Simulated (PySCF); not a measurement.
The complex [Ni(NCS)6]4- (charge -4) contains Ni(II), shell d8. The structure is a PBE0-D3(BJ)/def2-SVP, IEF-PCM water geometry optimised for multiplicity 3; coordination octahedral, point group C1, metal–donor distances 2.06–2.10 Å.

```
19

Ni    0.000    0.000    0.000
N    -0.023    2.086    0.023
C    -0.038    3.260    0.077
S    -0.048    4.897    0.166
N     0.015   -2.085    0.028
C     0.036   -3.259    0.000
S     0.070   -4.900   -0.036
N    -0.015   -0.008    2.083
C    -0.003   -0.068    3.258
S     0.025   -0.176    4.887
N     0.026   -0.003   -2.056
C     0.028    0.039   -3.229
S     0.039    0.105   -4.860
N     2.093   -0.022   -0.014
C     3.267   -0.011   -0.041
S     4.906    0.016   -0.084
N    -2.097    0.015    0.027
C    -3.274    0.001    0.051
S    -4.903   -0.022    0.082
```

Method (PySCF 2.14, density fitting): CASSCF(8,5) with orbitals averaged over all microstates of the shell, strongly contracted NEVPT2 on the averaged canonical orbitals; basis x2c-TZVPall on the metal, x2c-SVPall elsewhere; spin-free X2C; IEF-PCM water; spin-orbit coupling by state interaction with the mean-field operator over all roots.

Which term lies lowest, and with what spin?

3A2g-like (S = 1, orbital degeneracy 1), with 6.0 electrons in the lower (t2g-type) set and 2.0 in the upper (eg-type) set, by NEVPT2.

Where do the spin-allowed transitions within the shell lie?

By NEVPT2, the lowest six: 3T2g-like at 10041 cm⁻¹ (996 nm); 3T2g-like at 10300 cm⁻¹ (971 nm); 3T2g-like at 10457 cm⁻¹ (956 nm); 3T1g-like at 17033 cm⁻¹ (587 nm); 3T1g-like at 17230 cm⁻¹ (580 nm); 3T1g-like at 17380 cm⁻¹ (575 nm). The strongest, at 10300 cm⁻¹, has f = 1.1e-07.

Which is the lowest state of another spin?

1Eg-like at 16615 cm⁻¹ by NEVPT2; CASSCF alone puts it at 18666 cm⁻¹ above the same ground state.

Give the fitted ligand-field and repulsion parameters.

At CASSCF level (the NEVPT2 levels don't fit a ligand-field model well): orbital energies 0, 52, 114, 7524, 7994 cm⁻¹; 10Dq = 7703 cm⁻¹ (difference of the means of the two sets); B = 1266 cm⁻¹; C = 4682 cm⁻¹; B over its free-ion value at the same level 0.960; rms of the fit 80 cm⁻¹; ζ = 650 cm⁻¹ (free ion 660).

What are the magnetic parameters?

The ground multiplet follows a spin Hamiltonian with S = 1, g = 2.219, 2.225, 2.231, D = 1.21 cm⁻¹, E/|D| = 0.32 (spin-orbit part alone); the lowest levels hold 99 % of the spin-free ground state. μeff is 3.21 μB at 300 K and 3.15 μB at 10 K; the spin-only value is 2.83 μB.

NEVPT2 lifts 3T2g-like from 7701 to 10041 cm⁻¹; on the d shell alone it tends to overshoot states that fill the eg-type orbitals. The geometry optimisation stopped short of its thresholds.

The job took 2.7 min on one thread of Arm Neoverse V2 (shared host), with 324 basis functions and a peak of 1.2 GiB, launched as `OMP_NUM_THREADS=1 python lf_run.py task.json out`.
